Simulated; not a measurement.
Question: Bh4+, configuration [Rn] 5f14 6d3. Calculated with a radial shooting solver on a logarithmic mesh with Libxc functionals: Dirac Kohn-Sham, LDA (Slater exchange, Perdew-Wang correlation), spin-unpolarised, spherical densities, finite nucleus; open shells fill j = l - 1/2 first; Fermi nuclear charge, rms radius 5.97 fm (estimated from 0.836 A^(1/3) + 0.57 fm).

Spin-orbit splittings of the eigenvalues, e(l+1/2) - e(l-1/2), with zeta = 2 splitting/(2l+1) and mean radii in bohr:

| shell | occ. | splitting (eV) | zeta (eV) | <r> j=l-1/2 | <r> j=l+1/2 |
|---|---|---|---|---|---|
| 2p | 6 | 8381 | 5588 | 0.03456 | 0.04706 |
| 3p | 6 | 2005 | 1337 | 0.1075 | 0.1298 |
| 3d | 10 | 362.2 | 144.9 | 0.1109 | 0.1171 |
| 4p | 6 | 560.7 | 373.8 | 0.2447 | 0.2862 |
| 4d | 10 | 94.83 | 37.93 | 0.2782 | 0.2895 |
| 4f | 14 | 27.34 | 7.813 | 0.2696 | 0.2750 |
| 5p | 6 | 155.0 | 103.4 | 0.5074 | 0.5919 |
| 5d | 10 | 22.45 | 8.978 | 0.6343 | 0.6613 |
| 5f | 14 | 4.115 | 1.176 | 0.8188 | 0.8403 |
| 6p | 6 | ? | ? | 1.139 | 1.375 |
| 6d | 3 | 2.370 | 0.9478 | 1.778 | 1.865 |

Estimate the 6p splitting.

Answer: 28.39 eV (zeta = 18.93 eV).

Run time: the run behind this needed 0.27 s of wall time on one thread (processor not recorded).
